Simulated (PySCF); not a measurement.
From one molecule to another.

First species: C2H10O3Si2.
Structure used (GFN2-xTB), in Å, numbered top down from 1:
```xyz
17
C2H10O3Si2 angstrom
C     -1.148    2.343    0.576
O     -0.590    1.753   -0.565
Si     0.265    0.401   -0.726
O      1.530    0.461    0.289
C      2.423   -0.572    0.593
O     -0.576   -0.958   -0.435
Si    -1.469   -1.986    0.432
H     -0.362    2.692    1.249
H     -1.785    1.634    1.110
H     -1.748    3.193    0.247
H      0.572    0.380   -2.138
H      1.891   -1.513    0.755
H      3.136   -0.708   -0.223
H      2.960   -0.295    1.501
H     -2.872   -1.709    0.129
H     -1.203   -1.796    1.862
H     -1.031   -3.308   -0.015
```

Second species: C7H9N.
Numbering: `[CH2:1]=[CH:2][C:3]([CH:4]=[CH2:5])=[CH:6][N:7]=[CH2:8]` (hydrogens: H9, H10 on C1; H11 on C2; H12 on C4; H13, H14 on C5; H15 on C6; H16, H17 on C8)

Levels: PBE0/def2-SVPD for dipole moment, HOMO energy, LUMO energy, HOMO–LUMO gap, static isotropic polarisability and electronic spatial extent ⟨r²⟩ about the centre of nuclear charge; TDDFT PBE0/def2-SVPD for lowest singlet excitation; TDA PBE0/def2-SVPD for lowest triplet excitation (Tamm–Dancoff); GFN2-xTB for rotational constant A and rotational constant C. Geometries: GFN2-xTB. Each structure is a single optimised conformer of the isolated species, non-relativistic unless stated. Electronic properties by PySCF.

Dipoles, sizes and rotational constants follow the conformer. The torsions of the flexible species, by atom-mapped SMILES:
- `[CH3:1][O:2][SiH:3]([O:4][CH3:5])[O:6][SiH3:7]`: C1–O2–Si3–O4 -54°, O2–Si3–O4–C5 171°, O2–Si3–O6–Si7 -59°
- `[CH2:1]=[CH:2][C:3]([CH:4]=[CH2:5])=[CH:6][N:7]=[CH2:8]`: C1–C2–C3–C4 -28°, C2–C3–C4–C5 -28°, C3–C6–N7–C8 -176°

Values for the first species:

- Dipole moment: 1.65 D
- HOMO energy: -8.37 eV
- LUMO energy: 0.03 eV
- HOMO–LUMO gap: 8.40 eV
- Lowest singlet excitation: 7.26 eV
- Lowest triplet excitation (Tamm–Dancoff): 7.00 eV
- Static isotropic polarisability: 83.3 au
- Electronic spatial extent ⟨r²⟩ about the centre of nuclear charge: 1328 bohr²
- Rotational constant A: 1.879 GHz
- Rotational constant C: 0.952 GHz

**Question.** Estimate the same properties for the second species, and the change in each.

**Answer.** 
```json
{"property": "dipole moment", "first": "1.65 D", "second": "1.22 D", "second less first": "-0.43 D"}
{"property": "HOMO energy", "first": "-8.37 eV", "second": "-6.24 eV", "second less first": "+2.13 eV"}
{"property": "LUMO energy", "first": "0.03 eV", "second": "-1.77 eV", "second less first": "-1.80 eV"}
{"property": "HOMO–LUMO gap", "first": "8.40 eV", "second": "4.47 eV", "second less first": "-3.93 eV"}
{"property": "lowest singlet excitation", "first": "7.26 eV", "second": "4.04 eV", "second less first": "-3.22 eV"}
{"property": "lowest triplet excitation (Tamm–Dancoff)", "first": "7.00 eV", "second": "2.29 eV", "second less first": "-4.71 eV"}
{"property": "static isotropic polarisability", "first": "83.3 au", "second": "110.7 au", "second less first": "+27.4 au"}
{"property": "electronic spatial extent ⟨r²⟩ about the centre of nuclear charge", "first": "1328 bohr²", "second": "1192 bohr²", "second less first": "-136 bohr²"}
{"property": "rotational constant A", "first": "1.879 GHz", "second": "3.968 GHz", "second less first": "+2.089 GHz"}
{"property": "rotational constant C", "first": "0.952 GHz", "second": "0.978 GHz", "second less first": "+0.026 GHz"}
```

On the first: The vertical singlet–triplet gap S1 − T1 is 0.26 eV (TDDFT singlet less Tamm–Dancoff triplet; S1: HOMO→LUMO, weight 0.81; T1: HOMO→LUMO, weight 0.54). The principal polarisabilities are 77.3, 84.6 and 87.9 au; their mean is the isotropic value.

On the second: No computed singlet falls in the visible range (750 to 380 nm, 1.65 to 3.26 eV); S1 lies 0.78 eV above its blue end. The vertical singlet–triplet gap S1 − T1 is 1.75 eV (TDDFT singlet less Tamm–Dancoff triplet; S1: HOMO−1→LUMO, weight 0.90; T1: HOMO→LUMO, weight 0.94).

Of two timed runs behind this (TDDFT PBE0/def2-SVPD; inputs of 17 atoms), the shorter took 18 s of wall time and the longer 42 s, on one thread of AMD EPYC 9R45 or Arm Neoverse V1. The hosts were shared with other jobs, which can slow a run.
